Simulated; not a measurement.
Isoelectronic series with 78 electrons, all held in the configuration [Xe] 4f14 5d9 6s1, which need not be the ground one along the series. Calculated with a radial shooting solver on a logarithmic mesh with Libxc functionals: scalar-relativistic Kohn-Sham, PBE, spin-polarised, spherical densities, finite nucleus; open shells are filled with parallel spins first (spin-orbit coupling, left out, can overturn this in heavy ions); Fermi nuclear charge, rms radius of each element as measured or else 0.836 A^(1/3) + 0.57 fm. Total energies (hartree) and mean radii <r> (bohr) (* marks an orbital that is empty in some or all of the ions):

| ion | E (hartree) | 6s down* | 5d down | 6s up | 5d up | 5p down |
|---|---|---|---|---|---|---|
| Pt | -18409.6971 | 2.967 | 1.695 | 2.903 | 1.703 | 1.103 |
| Hg2+ | -19616.6810 | 2.332 | 1.405 | 2.315 | 1.413 | 1.033 |
| Pb4+ | -20872.0559 | 1.995 | 1.237 | 1.987 | 1.242 | 0.9685 |
| Po6+ | -22176.5758 | 1.768 | 1.117 | 1.764 | 1.121 | 0.9106 |
| Rn8+ | -23531.0750 | 1.599 | 1.025 | 1.596 | 1.028 | 0.8590 |
| Ra10+ | -24937.0408 | 1.465 | 0.9510 | 1.463 | 0.9534 | 0.8130 |
| Th12+ | -26395.3646 | 1.356 | 0.8888 | 1.354 | 0.8908 | 0.7718 |
| U14+ | -27907.4216 | 1.263 | 0.8357 | 1.262 | 0.8373 | 0.7347 |
| Pu16+ | -29474.8722 | 1.184 | 0.7895 | 1.183 | 0.7909 | 0.7010 |
| Cm18+ | -31099.9431 | 1.114 | 0.7487 | 1.113 | 0.7500 | 0.6704 |
| Cf20+ | -32783.1168 | 1.053 | 0.7125 | 1.052 | 0.7136 | 0.6423 |
| Fm22+ | -34526.7717 | 0.9977 | 0.6799 | 0.9971 | 0.6809 | 0.6165 |
| No24+ | -36333.4183 | 0.9482 | 0.6505 | 0.9477 | 0.6514 | 0.5926 |
| Rf26+ | -38204.6333 | 0.9032 | 0.6237 | 0.9027 | 0.6245 | 0.5705 |
| Sg28+ | -40144.0009 | 0.8620 | 0.5991 | 0.8616 | 0.5998 | 0.5500 |
| Hs30+ | -42154.1811 | 0.8241 | 0.5766 | 0.8237 | 0.5772 | 0.5308 |
| Ds32+ | -44236.0921 | 0.7891 | 0.5557 | 0.7887 | 0.5563 | 0.5129 |
| Cn34+ | -46396.4189 | 0.7565 | 0.5364 | 0.7562 | 0.5369 | 0.4961 |
| Fl36+ | -48637.2334 | 0.7261 | 0.5184 | 0.7258 | 0.5189 | 0.4803 |
| Lv38+ | -50963.6446 | 0.6977 | 0.5016 | 0.6973 | 0.5021 | 0.4654 |
| Og40+ | -53380.3727 | 0.6709 | 0.4859 | 0.6706 | 0.4863 | 0.4513 |

Timing: 21 timed runs behind this took 0.38 to 0.43 s of wall time each (median 0.4 s), on one thread (processor not recorded).
